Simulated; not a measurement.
Reactions of `[OH][AlH][SiH2]P`.

Program: an electronic-structure code. Geometries: PBE0-D4/def2-TZVP. ΔE: electronic, gas phase. CCSD(T)/CBS adds triple-zeta CCSD(T) − MP2 to the extrapolated MP2 energy (def2 sets, frozen cores). This one scheme is used for every species. DFT in def2-TZVPP. One conformer a species, not always the lowest.

| reaction | MP2/CBS(def2) (kJ/mol) | PBE-D4 (kJ/mol) | CCSD/CBS(def2) (kJ/mol) |
| --- | --- | --- | --- |
| `[OH][AlH][SiH2]P` → `O[P]([AlH2])[SiH3]` | 139 | 133 | 140 |
| `[OH][AlH][SiH2]P` + `C1N[SiH2]1` → `PN1C[SiH2]1` + `[OH][AlH][SiH3]` | 26 | 39 | 26 |
| `[OH][AlH][SiH2]P` + `C[SiH2]O` → `C[SiH2]OP` + `[OH][AlH][SiH3]` | 38 | 47 | 32 |
| `[OH][AlH][SiH2]P` + `N=C=O` → `O=C=NP` + `[OH][AlH][SiH3]` | 36 | 45 | 33 |
| `[OH][AlH][SiH2]P` + CH₃SH → `C[S][AlH][OH]` + `[SiH3]P` | -112 | -89 | -103 |
| `[OH][AlH][SiH2]P` + H₂O → `[OH][AlH][SiH2]O` + PH₃ | -40 | -29 | -45 |
| `[OH][AlH][SiH2]P` + CH₃OH → `CO[SiH2]P` + `[OH][AlH2]` | -88 | -57 | -82 |
| `[OH][AlH][SiH2]P` + ethanol → `CCO[SiH2]P` + `[OH][AlH2]` | -90 | -57 | -83 |
| `[OH][AlH][SiH2]P` + H₂ → `[OH][AlH][SiH3]` + PH₃ | 12 | 14 | -2 |
| `[OH][AlH][SiH2]P` + H–F → `F[SiH2]P` + `[OH][AlH2]` | -120 | -94 | -119 |

Give the CCSD(T)/CBS values in the same order. (Best estimate.)

The program gave: 139, 29, 36, 37, -103, -41, -79, -81, 5, -114 kJ/mol.

Largest T1 diagnostic: 0.018, for `N=C=O`.

Wall times of runs on species here (2 to 14 atoms): PBE-D4/def2-TZVPP single point (23 runs), 0.1 to 4.7 s each; PBE0-D4/def2-TZVP vibrational analysis (20 runs), 0.15 s to 3.7 min each. They ran on 2 to 4 threads of various Arm Neoverse and Intel Xeon processors (where recorded). Some hosts were shared, so the times are rough. The program was a development build.
